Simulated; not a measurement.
```yaml
crystal:
  periodic: [false, false, false]
  atoms:
    - {symbol: Al, position_ang: [-0.041018, -0.107263, -0.390781]}
    - {symbol: N, position_ang: [0.012125, -0.116068, 1.743700]}
    - {symbol: C, position_ang: [0.280291, -1.496132, 2.202793]}
    - {symbol: C, position_ang: [1.086360, 0.786939, 2.211882]}
    - {symbol: C, position_ang: [-1.297964, 0.344223, 2.250798]}
    - {symbol: H, position_ang: [0.345936, -1.538411, 3.313598]}
    - {symbol: H, position_ang: [1.235739, -1.848426, 1.770022]}
    - {symbol: H, position_ang: [-0.528491, -2.166416, 1.859050]}
    - {symbol: H, position_ang: [2.060296, 0.432790, 1.827623]}
    - {symbol: H, position_ang: [0.907905, 1.807579, 1.826416]}
    - {symbol: H, position_ang: [1.120368, 0.816913, 3.324637]}
    - {symbol: H, position_ang: [-1.486318, 1.377180, 1.904904]}
    - {symbol: H, position_ang: [-2.097239, -0.309413, 1.853155]}
    - {symbol: H, position_ang: [-1.325198, 0.318475, 3.363674]}
    - {symbol: C, position_ang: [1.900970, -0.293007, -0.867061]}
    - {symbol: C, position_ang: [2.092204, -0.613840, -2.361451]}
    - {symbol: H, position_ang: [2.396153, -1.088571, -0.260630]}
    - {symbol: H, position_ang: [2.454143, 0.643487, -0.621478]}
    - {symbol: H, position_ang: [3.159462, -0.703646, -2.664556]}
    - {symbol: H, position_ang: [1.600584, -1.570176, -2.642638]}
    - {symbol: H, position_ang: [1.645233, 0.170386, -3.010727]}
    - {symbol: C, position_ang: [-0.878302, 1.644083, -0.895516]}
    - {symbol: C, position_ang: [-0.215726, 2.963460, -0.471542]}
    - {symbol: H, position_ang: [-1.960183, 1.654074, -0.626184]}
    - {symbol: H, position_ang: [-0.887853, 1.593925, -2.011406]}
    - {symbol: H, position_ang: [-0.646669, 3.860282, -0.970458]}
    - {symbol: H, position_ang: [-0.314142, 3.152154, 0.621519]}
    - {symbol: H, position_ang: [0.873867, 2.970557, -0.692056]}
    - {symbol: C, position_ang: [-1.207067, -1.694157, -0.795085]}
    - {symbol: C, position_ang: [-1.785640, -1.659862, -2.222355]}
    - {symbol: H, position_ang: [-2.052942, -1.766688, -0.069191]}
    - {symbol: H, position_ang: [-0.628367, -2.637459, -0.655047]}
    - {symbol: H, position_ang: [-2.427269, -2.537447, -2.461618]}
    - {symbol: H, position_ang: [-2.407223, -0.753892, -2.391430]}
    - {symbol: H, position_ang: [-0.984006, -1.635662, -2.992558]}
basis:
  gaussian: {orbitals: def2-TZVP}
magnetization: {spin_polarized: true, initial_magnetization: 2}
hamiltonian: {xc: pbe0, dispersion: d4}
scf: {omitted_lower_state_checks: [starts]}
output: {orbitals: {seedname: orbitals}}
```

```sh
$ dft run in.yaml --threads 4 --pin off --events-out ev --progress --plain --max-ram 6963MiB
```

Task: Does this run fit into the memory that it is given?

Result: No. It has 491 basis functions, and the program plans for 7.43 GiB where 6.79 GiB are given.

The PBE0-D4/def2-TZVP single point behind this (35 atoms in its input) lasted 14 s of wall time on 4 threads of Arm Neoverse V1. The host was shared, so the time is rough. The program was a development build.
